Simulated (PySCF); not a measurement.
**NMR parameters of Zr(1,3-C5H3Me2)Cl3**

Zr(1,3-C5H3Me2)Cl3, C7H9Cl3Zr, point group C1.

Cartesian coordinates in Å; atom numbers follow the order of the lines, from 1:
```xyz
20

Zr    0.2361    0.2859   -1.5855
C     2.0271   -1.6248    0.7301
C     0.9622   -0.5812    0.6368
C    -0.4371   -0.8055    0.5376
C    -1.1130    0.4445    0.4961
C    -2.5896    0.6545    0.4052
C    -0.1157    1.4530    0.5662
C     1.1523    0.8265    0.6493
H     2.9666   -1.2778    0.2787
H     2.2262   -1.8703    1.7858
H     1.7257   -2.5532    0.2244
H    -0.9175   -1.7823    0.4861
H    -3.0284    0.7167    1.4143
H    -2.8285    1.5870   -0.1248
H    -3.0805   -0.1763   -0.1212
H    -0.3004    2.5263    0.5345
H     2.1165    1.3329    0.6894
Cl    2.4719    0.2794   -2.3477
Cl   -0.8079    2.1616   -2.5681
Cl   -0.8034   -1.5827   -2.5879
```

GIAO calculations in PySCF on the PBE0-D3(BJ)/def2-SVP structure: isolated species, scalar relativity only through the core potential, equivalent atoms averaged; basis pcSseg-1 (def2-TZVP on Zr).

**Question.** Give the isotropic shieldings (ppm) with KT2, PBE0.

**Answer.** 
```json
{"atoms": "Cl18/Cl19/Cl20", "environment": "chlorine bonded to Zr", "KT2": "471", "PBE0": "507"}
{"atoms": "C3/C5", "environment": "carbon bonded to 3 C, Zr", "KT2": "56.7", "PBE0": "49.3"}
{"atoms": "C4", "environment": "carbon bonded to 2 C, Zr, H", "KT2": "70.9", "PBE0": "62.6"}
{"atoms": "C7/C8", "environment": "carbon bonded to 2 C, Zr, H", "KT2": "70.9", "PBE0": "63.1"}
{"atoms": "C2/C6", "environment": "carbon bonded to C, 3 H", "KT2": "164.9", "PBE0": "167.0"}
{"atoms": "H16/H17", "environment": "hydrogen on a carbon bonded to 2 C, Zr", "KT2": "24.96", "PBE0": "24.87"}
{"atoms": "H12", "environment": "hydrogen on a carbon bonded to 2 C, Zr", "KT2": "25.06", "PBE0": "24.93"}
{"atoms": "H9/H10/H11/H13/H14/H15", "environment": "hydrogen on a carbon bonded to C", "KT2": "28.87", "PBE0": "28.96"}
{"atoms": "HOMO–LUMO gap (eV)", "environment": "–", "KT2": "3.67", "PBE0": "5.59"}
```

**Question.** And the chemical shifts, against references computed in the same way?

**Answer.** 
```tsv
atoms	nucleus, reference	KT2	PBE0
Cl18/Cl19/Cl20	35Cl, HCl	472	436
C3/C5	13C, TMS	126.5	135.2
C4	13C, TMS	112.4	121.8
C7/C8	13C, TMS	112.3	121.3
C2/C6	13C, TMS	18.3	17.4
H16/H17	1H, TMS	6.22	6.40
H12	1H, TMS	6.12	6.33
H9/H10/H11/H13/H14/H15	1H, TMS	2.31	2.31
```

**Question.** Which part of the shielding of Cl18/Cl19/Cl20 depends on the functional?

**Answer.** Diamagnetic: KT2 1152, PBE0 1150 ppm; paramagnetic: KT2 -681, PBE0 -643 ppm. The diamagnetic part, set mainly by inner electrons, hardly moves; the paramagnetic part goes with low-lying magnetically allowed excitations and carries the spread.

Zr is described by an effective core potential, so it has no shielding of its own here; spin–orbit effects on the atoms bonded to it, which can be large, are absent, and the values of these neighbours are rough. The averaged Cl atoms aren't alike in the static structure (σ from 459 to 487 ppm); the average presumes fast exchange among these sites.

Wall time of the runs with 20 atoms in the input: PBE0/pcSseg-1 Zr:def2-TZVP NMR shielding, 3.6 min; KT2/pcSseg-1 Zr:def2-TZVP NMR shielding, 4.1 min. They ran on one thread of Arm Neoverse N1. This isn't a like-for-like benchmark. The hosts were shared with other jobs, which can slow a run.
